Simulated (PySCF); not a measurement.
C2H3N, charge -1, doublet, at the geometry optimised at the base level (a state made from the parent by changing its charge; the spin is typed, not shown lowest) (in this run its highest filled SCF level lies above zero, so its values depend strongly on the basis, on diffuse functions most of all). Base run: HF/3-21G, frequencies run with PySCF.

PySCF was given this input:
```python
from pyscf import gto, scf
from pyscf.hessian import thermo

mol = gto.M(
    atom='''
C    -1.152059    0.015976    0.008364
C     0.403665   -0.474551    0.129167
N     1.294872    0.348258   -0.112558
H    -1.661843   -0.612226   -0.721400
H    -1.642967   -0.136044    0.969078
H    -1.268928    1.061916   -0.284957
''',
    basis='3-21g',
    charge=-1,
    spin=1,
    verbose=3,
)

mf = scf.UHF(mol)
mf.kernel()
hess = mf.Hessian().kernel()
freq = thermo.harmonic_analysis(mf.mol, hess)
print('frequencies / cm-1', freq['freq_wavenumber'].round(1))
th = thermo.thermo(mf, freq['freq_au'], 298.15, 101325)
thermo.dump_thermo(mf.mol, th)
```

The base run was repeated with changes; each row names its change, and settings that it needs were set with it.

| change | lowest frequency (cm⁻¹, imaginary negative) | highest frequency (cm⁻¹) | ZPE (kcal/mol) | G - E (kcal/mol) | S (cal/mol/K) | symmetry number |
|---|---|---|---|---|---|---|
| base | 141 | 3172 | 26.75 | 10.68 | 64.6 | 1 |
| basis, same geometry = STO-3G | 76 | 3664 | 30.02 | 13.70 | 65.4 | 1 |
| basis, same geometry = cc-pVDZ | -137 | 3247 | 26.41 | 10.77 | 61.7 | 1 |
| temperature (K) = 200 | 141 | 3172 | 26.75 | 16.78 | 59.5 | 1 |
| pressure (Pa) = 100 | 141 | 3172 | 26.75 | 6.58 | 78.3 | 1 |
| rotations projected out = off | 2 | 3172 | 26.76 | 2.56 | 97.8 | 1 |
| temperature (K) = 600 | 141 | 3172 | 26.75 | -10.61 | 75.8 | 1 |
| geometry = the start, not optimised at this level | 252 | 3076 | 27.13 | 11.35 | 63.0 | 1 |
| geometry = optimised, then displaced by 0.05 Å | 297 | 3511 | 26.09 | 10.31 | 62.8 | 1 |

Harmonic values, unscaled, for an ideal gas; the base geometry was optimised at the base level, and rows that don't name a geometry use it. That geometry is not a stationary point in the other bases. The imaginary mode in cc-pVDZ is left out of ZPE, G and S, which lowers S in that row. With rotations not projected out, near-zero rotational modes are counted as vibrations on top of the rigid rotor, so that row's S and G - E are artefacts.

Open shells are given as the SCF converged; they aren't shown to be the lowest states, and a large step between rows can be another state.
